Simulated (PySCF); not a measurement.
Q: Give a PBE0-D3(BJ)/def2-SVP geometry of `CO[SiH2]CC#N`.

A: 
```
atom  x, y, z in Å
C1     2.5318   -0.2615   -0.1456
O2     1.2479    0.3001   -0.1319
Si3   -0.1800   -0.5436   -0.1332
C4    -1.4976    0.8145   -0.1356
C5    -2.8403    0.2746   -0.1199
N6    -3.8994   -0.1941   -0.1082
H7     3.2718    0.5526   -0.1510
H8     2.7193   -0.8864    0.7464
H9     2.7020   -0.8829   -1.0433
H10   -0.3228   -1.3910    1.0879
H11   -0.3166   -1.3929   -1.3536
H12   -1.3382    1.4572    0.7455
H13   -1.3538    1.4420   -1.0301
```

Orientation and origin are arbitrary. Atoms count from 1 in this order. The 6 heavy atoms lie in one plane (0.005 Å rms). Si3 (oxygen-bound silicon) is distorted tetrahedral (angles from 103.6° to 111.7°).

Bonds between heavy atoms (Å): C1–O2 1.401, O2–Si3 1.659, Si3–C4 1.892, C4–C5 1.447, C5≡N6 1.158.

Computed, not measured: PBE0-D3(BJ)/def2-SVP geometry optimisation, gas phase (PySCF).

Point group: Cs (tolerance 0.08 Å). Stationary, but not proved a minimum. The numbers are those of one conformer (C1–O2–Si3–C4 -179°, O2–Si3–C4–C5 -179°).

The PBE0-D3(BJ)/def2-SVP geometry optimisation behind this (13 atoms in its input) took 26 s (wall time) on one thread of Arm Neoverse V1, with a peak memory of 0.51 GiB. The host was shared, so the time is rough.
